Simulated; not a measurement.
One step, two centres

1,2-elimination, with the central atom changed down its group and all else kept; in the first member these bonds form or tighten: H–N; these break or loosen: B–N, H–S.

Gas-phase electronic energies, without zero-point energy, by CCSD(T) at an estimated basis limit (MP2 extrapolated from triple and quadruple zeta, plus CCSD(T) − MP2 in triple zeta); the program, def2-TZVPP and QZVPP, frozen cores, on PBE0-D4/def2-TZVP structures. Extrapolation: Hartree–Fock as exp(−7.88 √X), correlation as X^−2.97. All energies, in kcal/mol, count from the reactant; the end structure is reached by relaxing down from the saddle. Brackets give SMILES, or, where every atom is bracketed, only which atoms are joined. Steps whose reference was doubtful or whose search ended elsewhere are left out.

| reactants | products | saddle | end structure |
| --- | --- | --- | --- |
| CH₆BNS ([CH3][NH][BH][SH]) | CH₅N ([CH3][NH2]) + BHS ([BH][S]), still joined by a dative B–N bond | ? | 21.72 |
| CH₆AlNS ([CH3][NH][AlH][SH]) | CH₅N ([CH3][NH2]) + AlHS ([AlH][S]), still joined by a dative Al–N bond | 31.19 | 12.15 |

Question: What is the height of the saddle for CH₆BNS ([CH3][NH][BH][SH])? (An estimate is asked for; the value comes from the calculation.)

Answer: Computed: 43.86 kcal/mol relative to the reactant, the higher of the two.

No T1 diagnostic of these runs exceeds 0.016.

For scale, one of the runs: CCSD(T)/def2-TZVPP, 230 basis functions, launched by `dft run in.yaml --threads 4 --pin off --events-out ev --progress --plain --max-ram 9574MiB`. The run took 59 s on 4 CPU threads of an Arm Neoverse V1 (shared host), with 3.7 GiB of host memory at its peak.
